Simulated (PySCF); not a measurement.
Ra(NH2)2 at several levels of theory

Computed with PySCF 2.14.0 (density fitting, no spin-orbit coupling) at the geometry relaxed with TPSS:

```xyz
7
Ra(NH2)2 (singlet)
Ra   -0.0263    1.3476    0.0009
N     0.0737   -0.1721    1.9974
H     0.1304    0.0312    3.0074
H     0.0842   -1.2033    1.9646
N    -0.0712   -0.1707   -1.9974
H    -0.0593   -1.2018   -1.9646
H    -0.1124    0.0312   -3.0083
```

```json
{"level": "TPSS", "basis": "Ra CRENBL with ECP78, N def2-SVP, H def2-SVP", "state": "singlet", "HOMO (eV)": "-3.49", "gap (eV)": "1.82", "charge on Ra1 (e)": "0.90", "dipole about the centre of mass (D)": "5.73", "largest force component (eV/Å)": "0.02"}
{"level": "B3LYP", "basis": "the same", "state": "singlet", "HOMO (eV)": "-4.46", "gap (eV)": "2.91", "charge on Ra1 (e)": "0.93", "dipole about the centre of mass (D)": "5.92", "largest force component (eV/Å)": "0.25"}
{"level": "PBE", "basis": "the same", "state": "singlet", "HOMO (eV)": "-3.51", "gap (eV)": "1.67", "charge on Ra1 (e)": "0.83", "dipole about the centre of mass (D)": "5.45", "largest force component (eV/Å)": "0.08"}
{"level": "r2SCAN", "basis": "the same", "state": "singlet", "HOMO (eV)": "-3.63", "gap (eV)": "2.31", "charge on Ra1 (e)": "0.96", "dipole about the centre of mass (D)": "5.90", "largest force component (eV/Å)": "0.26"}
{"level": "wB97X", "basis": "the same", "state": "singlet", "HOMO (eV)": "-6.97", "gap (eV)": "7.09", "charge on Ra1 (e)": "1.03", "dipole about the centre of mass (D)": "6.46", "largest force component (eV/Å)": "0.36"}
{"level": "TPSS", "basis": "Ra CRENBL with ECP78, N def2-TZVP, H def2-TZVP", "state": "singlet", "HOMO (eV)": "-3.70", "gap (eV)": "1.99", "charge on Ra1 (e)": "1.28", "dipole about the centre of mass (D)": "6.32", "largest force component (eV/Å)": "0.46"}
```

Charges are Mulliken's, which hang on the basis. The relaxation used the grid (50, 194), these runs (75, 302) or, all-electron (x2c bases, spin-free X2C Hamiltonian), (99, 590).

(1) What does TPSS with Ra cc-pVDZ-X2C, N x2c-SVPall, H x2c-SVPall give here?

No frequency check is given that shows the relaxed geometry to be a minimum.

## Answers

(1) state singlet, HOMO (eV) -3.60, gap (eV) 1.88, charge on Ra1 (e) 0.73, dipole about the centre of mass (D) 5.62, largest force component (eV/Å) 0.19. Time: 28 s on 2 threads of Intel(R) Xeon(R) 6975P-C (Granite Rapids) (shared host), from free ions and atoms.
